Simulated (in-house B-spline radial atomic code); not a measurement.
Ionising Rf III (Rf2+) with different functionals

Computed with an all-electron radial atomic-structure program (B-spline basis): four-component Dirac-Coulomb Hamiltonian, Fermi nucleus of rms radius 5.95324 fm, spin-restricted, spherical fractional occupations for the functionals. The ionisation energy is the difference of two self-consistent energies, [Rn] 5f14 7s2 → [Rn] 5f14 7s1, without Breit or QED terms; ε is the level of the shell that loses the electron (mean over j).

Hybrids are left out here: with spherical fractional occupations of an open shell their exact exchange keeps a self-interaction that integer-occupation calculations don't have.

| method | rung | ΔSCF (eV) | -ε(7s) (eV) |
| --- | --- | --- | --- |
| LDA VWN5 | LDA | 24.46 | 20.63 |
| relativistic LDA | LDA | 24.39 | 20.56 |
| LDA PW92 | LDA | 24.46 | 20.63 |
| LDA exchange-only | LDA | 23.30 | 19.47 |
| PBE | GGA | 24.07 | 20.27 |
| PBEsol | GGA | 24.10 | 20.34 |
| BLYP | GGA | 24.14 | 20.27 |
| RPBE | GGA | 23.87 | 20.12 |
| PW91 | GGA | 24.13 | 20.35 |
| BP86 | GGA | 24.28 | 20.49 |
| AM05 | GGA | 24.06 | 20.28 |
| OLYP | GGA | 23.64 | 19.88 |

(1) How do they compare with the NIST value?

Answers

(1) NIST lists 23.84 eV ± 0.04 (tabulated theory, ground level to ground level). Errors run from -0.54 to +0.62 eV; RPBE is closest (+0.03 eV), but part of that can be cancellation, since the calculations leave out Breit-QED terms, spin polarisation.

Timing: 12 timed runs behind this took 3.2 to 3.5 s of wall time each (median 3.2 s), on one thread (processor not recorded).
